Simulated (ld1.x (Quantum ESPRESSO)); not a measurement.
# Ta: PAW pseudisation with revPBE, fully relativistic reference atom.

* Element: tantalum
* Generator: ld1.x (Quantum ESPRESSO) 7.5
* Type: PAW
* Functional: revPBE
* Relativity: fully relativistic
* Frozen core: [Xe] 4f14
* Valence charge: 5
* Reference configuration: 5d3 6s2 6p0
* Partial waves: 6s (bound): rcut 2.05, rcutus 2.40 bohr; 6s channel at 2.9 Ry: rcut 2.05, rcutus 2.40 bohr; 6p (bound, empty): rcut 2.55, rcutus 3.10 bohr; 6p channel at 2 Ry: rcut 2.55, rcutus 3.10 bohr; 5d (bound): rc 0.70 bohr; 5d channel at 1.65 Ry: rc 0.70 bohr
* Local potential: all-electron potential smoothed inside 2.50 bohr (lloc = -1)
* Core correction: Bessel-smoothed model core inside 0.50 bohr
* Augmentation charge: BESSEL, radius 0.80 bohr

Open shells are filled in proportion to 2j + 1 (rel_dist='average').

All-electron outer shells of the reference configuration (revPBE, scalar-relativistic, ld1.x):

```csv
shell,level (eV),outermost node (bohr),outermost maximum (bohr)
5p,-39.37,0.58,1.13
4f,-24.67,–,0.44
6s,-5.39,1.32,2.78
5d,-3.54,0.65,1.58
6p,-1.37,1.60,3.85
```

Question: Is a potential produced?

Answer: No. ld1.x (Quantum ESPRESSO) 7.5 stopped with "invmat: error in DGETRF": a PAW channel has rcut = rcutus, so it is not pseudised and its block of the matrix B = ⟨φ|χ⟩ is zero.

Time and hardware: the calculation behind this lasted 0.19 s of wall time on one thread (processor not recorded).
